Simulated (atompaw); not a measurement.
**LDA (PW92) PAW (atompaw) dataset for Ra (Z = 88), scalar-relativistic all-electron reference.**

radium (Ra), PAW, made with atompaw 4.2.0.5 (LDA (PW92), scalar-relativistic). Core [Xe] 4f14 5d10, reference 6s2 6p6 6d0 7s2 7p0. Waves: 6s (bound): rc 2.50 bohr; 7s (bound): rc 3.00 bohr; 6p (bound): rc 3.00 bohr; 7p (bound, empty): rc 3.00 bohr; 6d (bound, empty): rc 3.00 bohr; 6d channel at 0.25 Ry: rc 3.00 bohr; 5f channel at 0.5 Ry: rc 3.00 bohr; 5f channel at 1.4 Ry: rc 3.00 bohr. Local part: troulliermartins scheme with l = 4 at 0.5 Ry, radius 2.50 bohr. Core correction: smooth core density matched at 1.75 bohr. Augmentation charge: besselshape compensation charge, radius 2.60 bohr; PAW radius 3.00 bohr; waves and projectors: custom polynom2 7 10 vanderbiltortho.

Poles of the logarithmic derivatives, all-electron (AE) and pseudo (PS). s: poles at -2.4, 3.4 (AE) and -2.4, 0.1, 3.3 (PS) Ry. p: poles at -0.8 (AE) and -0.8, 2.2 (PS) Ry. d: poles at 1.4 (AE) and 1.4, 4.5 (PS) Ry. f: poles at 0.6, 4.7 (AE) and 0.6 (PS) Ry. Test radius 3.02 bohr.

* Cutoffs needed: 21 Ry and 45 Ry (the cutoffs (Ry, on a coarse ladder) from which the occupation-weighted sum of valence levels, in a spherical-Bessel basis at the reference potential, stays within 10 and 1 mRy of its value at 400 Ry)
* Ghost test: no extra level below or beside the all-electron valence levels (s, p, d, f tested) (spherical-Bessel basis up to 400 Ry, 20 bohr box)
* Lowest eigenvalue of the overlap operator: 0.53 (s channel)
* Overlap eigenvalues printed by atompaw (projector basis): 0.381, 0.733, 0.766, 2.11, 2.15e+03, 6.37e+03, 1.25e+04, 2e+04
* Share of each valence orbital outside the PAW sphere: 6s 2 %, 7s 88 %, 6p 11 %, 7p 97 %, 6d 71 %

The atompaw run behind this took 15 s of wall time on one thread (processor not recorded).
